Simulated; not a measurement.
Compare A (`B/C=C/O`) with its isomer B (`OC1BC1`).

Program: an electronic-structure code. Geometries: PBE0-D4/def2-TZVP. ΔE: electronic, gas phase. CCSD(T)/CBS adds triple-zeta CCSD(T) − MP2 to the extrapolated MP2 energy (def2 sets, frozen cores). This one scheme is used for every species. DFT in def2-TZVPP. B3LYP here is the variant with VWN-RPA as its local correlation; programs differ in this. One conformer a species, not always the lowest.

A:

Z-matrix (Å, degrees):
```
B
C 1 1.509
H 1 1.200 2 119.0
H 1 1.197 2 121.9 3 -180.0
C 2 1.349 1 119.1 3 -0.0
H 2 1.091 1 123.2 3 180.0
O 5 1.331 2 127.3 1 -180.0
H 5 1.086 2 121.6 1 0.0
H 7 0.965 5 109.4 2 0.0
```

B:

Z-matrix (Å, degrees):
```
C
B 1 1.525
C 1 1.539 2 59.7
O 1 1.396 2 121.4 3 -111.8
H 1 1.093 2 116.1 3 99.9
H 2 1.184 1 149.8 3 163.0
H 3 1.092 1 118.1 2 -99.5
H 3 1.084 1 117.4 2 120.0
H 4 0.962 1 108.0 2 145.8
```

(1) Which is lower in electronic energy at CCSD(T)/CBS, and by how much? (Best estimate.)

(2) Give E(B) − E(A) in kcal/mol with B3LYP-D4, B2PLYP, CCSD(T)/def2-TZVPP, HF/def2-TZVPP, ωB97M-V, PBE0-D4, PBE-D4. (An estimate is asked.)

Largest T1 diagnostic: 0.013.

Answers

(1) The program gave: A, by 29.5 kcal/mol.

(2) The calculation gave: B3LYP-D4 32.1, B2PLYP 31.8, CCSD(T)/def2-TZVPP 30.5, HF/def2-TZVPP 34.0, ωB97M-V 28.2, PBE0-D4 27.5, PBE-D4 29.0. None reverses the order clearly.

In def2-TZVPP, CCSD(T) changes the Hartree–Fock value by −3.5 kcal/mol (the triples alone add +0.8 kcal/mol) and MP2 changes it by −4.3 kcal/mol. From PBE to PBE0 (25 % exact exchange), in def2-TZVPP and without D4, E(B) − E(A) moves by −1.6 kcal/mol.

Wall times of runs on species here (9 atoms): PBE-D4/def2-TZVPP single point (2 runs), 1.8 to 2.6 s each; B3LYP-D4/def2-TZVPP single point (2 runs), 2.5 to 3.5 s each; PBE0-D4/def2-TZVP relaxation (2 runs), 17 to 24 s each; PBE0-D4/def2-TZVP vibrational analysis, 1.7 min. They ran on 2 threads of AMD EPYC 7R13 or Arm Neoverse V1. The hosts were shared, so the times are rough. The program was a development build.
